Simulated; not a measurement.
Hg4+, 76 electrons, occupied as [Xe] 4f14 5d8 (the NIST ground configuration). Method: Dirac Kohn-Sham, BLYP, spin-unpolarised, spherical densities, finite nucleus; open shells are shared between the two j in proportion to 2j + 1; Fermi nuclear charge, rms radius 5.4648 fm; computed with a radial shooting solver on a logarithmic mesh with Libxc functionals.

Normalised radial functions P(r) = r R(r) (large component), r in bohr:

```
   r/bohr * 4f7/2, o 5p1/2, + 5d3/2 (the largest magnitude, 1.47, reaches the edge; | marks zero, & curves that meet)
0.0007237                             &
0.0008291                             &
0.0009576                             &
 0.001097                             &
 0.001267                             &
 0.001463                             &
 0.001676                             &
 0.001936                             &
 0.002236                             &
 0.002562                             &o
 0.002958                             &o
 0.003389                             &o
 0.003914                             &o
 0.004521                             &o
 0.005179                             &o
 0.005981                             &o
 0.006908                             & o
 0.007914                             & o
  0.00914                             & o
  0.01047                             &  o
  0.01209                             &  o
  0.01397                             &   o
    0.016                             &   o
  0.01848                             &    o
  0.02117                             *+   o
  0.02445                             *+    o
  0.02824                             *+    o
  0.03235                             *+    o
  0.03736                             * +   o
  0.04315                             * +  o
  0.04943                             |* +o
  0.05709                             |*o +
  0.06541                             o *  +
  0.07554                           o | *  +
  0.08724                        o    |  *  +
  0.09995                      o      |    *+
   0.1154                     o       |     +*
   0.1333                     o       |    +   *
   0.1527                       o     |  +        *
   0.1764                          o  |+             *
   0.2021                           + |o                *
   0.2334                        +    |     o              *
   0.2695                      +      |         o             *
   0.3088                    +        |           o             *
   0.3566                    +        |          o               *
   0.4086                      +      |      o                   *
   0.4718                         +   |o                       *
   0.5449                      o      +                     *
   0.6243               o             |    +             *
    0.721          o                  |         +    *
   0.8327       o                     |           * +
    0.954       o                     |       *        +
    1.102          o                  |     *           +
    1.262              o              |   *            +
    1.458                   o         | *            +
    1.684                       o     |*           +
    1.929                         o   *         +
    2.228                           o *      +
    2.572                            o*   +
    2.947                             &  +
    3.404                             &+
      3.9                             &+
    4.504                             &
```

4f7/2: eigenvalue -144.64 eV, 0 radial nodes, <r> = 0.485 bohr, 90 % of the charge inside 0.776 bohr. 5p1/2: eigenvalue -129.90 eV, 3 radial nodes at r = 0.0656, 0.194, 0.477 bohr, <r> = 0.963 bohr, 90 % of the charge inside 1.39 bohr. 5d3/2: eigenvalue -58.354 eV, 2 radial nodes at r = 0.187, 0.539 bohr, <r> = 1.32 bohr, 90 % of the charge inside 1.98 bohr.

Timing: the run behind this took 0.14 s (wall time) on one thread (processor not recorded).
